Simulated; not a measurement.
Reaction (cleavage of the B–Si bond): `B[SiH](N)P` + `[SiH3]C[AsH2]` → `B[AsH]C[SiH3]` + `N[SiH2]P`

Calculated with an electronic-structure code (gas phase, PBE0-D4/def2-TZVP geometries, no zero-point term in ΔE). CBS: MP2 limit from def2 TZ/QZ plus the TZ coupled-cluster correction, frozen cores. Functionals use def2-TZVPP. For As outer-core shells are correlated without core-valence functions, which leaves a few kJ/mol of doubt a bond. Scalar relativity is left out up to krypton. One conformer a species, not always the lowest.

`B[SiH](N)P`:

Cartesian coordinates in Å:
```
B -1.221 0.638 -0.267
Si 0.157 -0.722 -0.245
N 1.486 -0.673 -1.313
P 0.299 0.548 1.689
H -2.315 0.421 0.158
H -0.978 1.679 -0.811
H -0.050 -2.112 0.221
H 2.334 -1.184 -1.136
H 1.647 0.137 -1.888
H -0.659 -0.228 2.391
H -0.700 1.494 1.202
```

`[SiH3]C[AsH2]`:

```xyz
10

Si   -0.274    0.481   -1.109
C     0.527    0.522    0.577
As    0.219   -1.104    1.665
H    -0.004    1.730   -1.878
H    -1.745    0.328   -0.962
H     0.253   -0.672   -1.886
H     1.610    0.643    0.494
H     0.159    1.367    1.165
H     0.533   -2.097    0.551
H    -1.277   -1.198    1.383
```

`B[AsH]C[SiH3]`:

Z-matrix (Å, degrees):
```
C
As 1 1.971
Si 1 1.868 2 111.9
H 1 1.091 2 108.3 3 124.3
H 1 1.093 2 105.9 3 -120.6
B 2 1.972 1 104.6 3 61.0
H 2 1.515 1 100.9 3 -43.2
H 3 1.488 1 108.9 2 -60.6
H 3 1.491 1 112.2 2 178.7
H 3 1.487 1 109.7 2 58.1
H 6 1.195 2 119.3 1 39.7
H 6 1.193 2 119.4 1 -150.6
```

`N[SiH2]P`:

Cartesian coordinates in Å:
```
N 0.601 -0.323 -1.418
Si 0.123 -0.550 0.216
P 0.014 1.478 1.201
H 0.019 0.185 -2.065
H 1.136 -1.033 -1.888
H 1.190 -1.353 0.869
H -1.168 -1.279 0.398
H -1.111 1.868 0.421
H -0.804 1.007 2.265
```

**Question.** Is it downhill or uphill in electronic energy at CCSD(T)/CBS, and by how much? (Estimate.)

**Answer.** Computed: Downhill: ΔE = -36.0 kJ/mol.

**Question.** What do these levels give: r2SCAN, HF/def2-TZVPP, CCSD/def2-TZVPP, HF/def2-QZVPP, HF/CBS(def2), MP2/CBS(def2)? (An estimate is asked.)

**Answer.** Computed: r2SCAN -19.5, HF/def2-TZVPP -77.7, CCSD/def2-TZVPP -42.7, HF/def2-QZVPP -77.4, HF/CBS(def2) -77.4, MP2/CBS(def2) -37.3 kJ/mol.

Largest T1 diagnostic among the species: 0.016.

In def2-TZVPP, CCSD(T) changes the Hartree–Fock value by +42.2 kJ/mol (the triples alone add +7.2 kJ/mol) and MP2 changes it by +41.0 kJ/mol. From PBE to PBE0 (25 % exact exchange), in def2-TZVPP and without D4, ΔE moves by −10.0 kJ/mol.

Wall times of runs on species here (9 to 12 atoms): PBE0-D4/def2-TZVPP single point (4 runs), 2.7 to 5.5 s each on 2 to 4 threads; MP2/def2-QZVPP single point (4 runs), 15 to 45 s each on 2 to 4 threads; PBE0-D4/def2-TZVP relaxation (4 runs), 27 s to 2.7 min each on 2 to 4 threads; CCSD(T)/def2-TZVPP single point (4 runs), 39 s to 9.5 min each on 2 to 4 threads; PBE0-D4/def2-TZVP vibrational analysis (3 runs), 77 s to 3.5 min each on 2 threads. They ran on Arm Neoverse V1 or Arm Neoverse V2. The hosts were shared with other jobs. The program was a development build.
